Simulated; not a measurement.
Dynamic dipole polarisability and lines of the nobelium ion No23+, [Xe] 4f14 5d10 6s1. Calculated with a radial shooting solver on a logarithmic mesh with Libxc functionals: scalar-relativistic Kohn-Sham, exchange-only LDA, spin-polarised, spherical densities, finite nucleus; open shells are filled with parallel spins first (spin-orbit coupling, left out, can overturn this in heavy ions); Fermi nuclear charge, rms radius of each element as measured or else 0.836 A^(1/3) + 0.57 fm. Time-dependent linear response with the Hartree and adiabatic exchange-only LDA kernel, continuum included through the Sternheimer equations, no spin-orbit coupling, so fine structure and intercombination lines are absent. Lines are the poles of the dipole polarisability below minus the highest occupied eigenvalue, found on a grid refined at the orbital gaps; the lowest seven at most are given, and weak or close lines can be missed. The first line takes the name of the lowest orbital gap if no other gap lies below it; otherwise a line is named after a gap within 0.6 % of it, if that gap stands alone.

| photon energy (eV) | alpha (bohr^3) |
|---|---|
| 0 | 0.4019 |
| 25.361 | 0.4270 |
| 59.175 | 0.7495 |
| 92.989 | 0.1008 |
| 126.80 | 0.3343 |
| 160.62 | 0.6232 |

Lines (eV, oscillator strength): 71.421 (17.36 nm, 6s-6p), f = 1.03; 167.21 (7.415 nm, unassigned), f = 0.0161; 197.34 (6.283 nm, unassigned), f = 9.62; 223.76 (5.541 nm, unassigned), f = 2.59; 234.56 (5.286 nm, 6s-7p), f = 0.0864; 319.88 (3.876 nm, unassigned), f = 0.680. Higher lines, where found, are left out when the end of the mesh affects them. Those listed give 94 % of the static polarisability (sum of f/w^2). Orbital energy gaps for comparison: 6s-6p 69.989 eV; 5d-5f 164.06 eV; 5d-5f down 164.48 eV; 5d-6p 219.84 eV; 5d-6p down 221.96 eV.

The run behind this took 11 s of wall time on one thread (processor not recorded).
